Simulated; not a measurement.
Isolated molecules relaxed with PBE0-D4/def2-TZVP; ΔE leaves out vibrations. CCSD(T)/CBS is the MP2 limit (def2-TZVPP, def2-QZVPP) plus CCSD(T) − MP2 in def2-TZVPP, frozen cores. One conformer a species, not always the lowest. Close contacts that the SMILES don't draw, and that count in the energies: S···Al 2.49 Å in `O[SiH]([AlH2])S`.

Consider the redistribution: `CN[BH][AlH2]` + `O[SiH](S)Cl` → `CNBCl` + `O[SiH]([AlH2])S`.

```
          species  CCSD(T)/CBS(def2) energy (Eh)
   `CN[BH][AlH2]`                     -363.77062
    `O[SiH](S)Cl`                    -1223.74620
          `CNBCl`                     -580.41629
`O[SiH]([AlH2])S`                    -1007.10703
```

(1) Work out ΔE.

(2) What do rigid-rotor, harmonic-oscillator terms from PBE0-D4/def2-TZVP frequencies (298.15 K, 1 bar) make of the CCSD(T)/CBS value? (An estimate is asked.)

Largest T1 diagnostic among the species: 0.014.

Results:

(1) ΔE = (-580.41629) + (-1007.10703) − (-363.77062) − (-1223.74620) = -0.00650 Eh = -17.1 kJ/mol.

(2) The program gave: ΔZPE = +1.8 kJ/mol, ΔH = -16.2 kJ/mol, ΔS = -13 J/(mol·K), ΔG = -12.3 kJ/mol.

At CCSD(T), def2-SVP lies −19.0 kJ/mol from the extrapolated value and def2-TZVPP −3.1 kJ/mol. Leaving LDA and LC-ωPBE aside and taking each functional with its dispersion term where it has one, the values, not all of them listed here, spread over 22.7 kJ/mol, from PBE-D4 to BHLYP-D4. LDA lies −8.5 kJ/mol from PBE without D4.

Wall times of runs on species here (7 to 11 atoms): CCSD(T)/def2-SVP single point (4 runs), 2.3 to 4.1 s each; PBE0-D4/def2-TZVPP single point (4 runs), 3.2 to 4.2 s each; MP2/def2-QZVPP single point (4 runs), 19 to 40 s each; PBE0-D4/def2-TZVP vibrational analysis (4 runs), 1.8 to 3.1 min each. They ran on 2 threads of Arm Neoverse V1 or Arm Neoverse V2 (where recorded). Some hosts were shared, and the program was a development build.
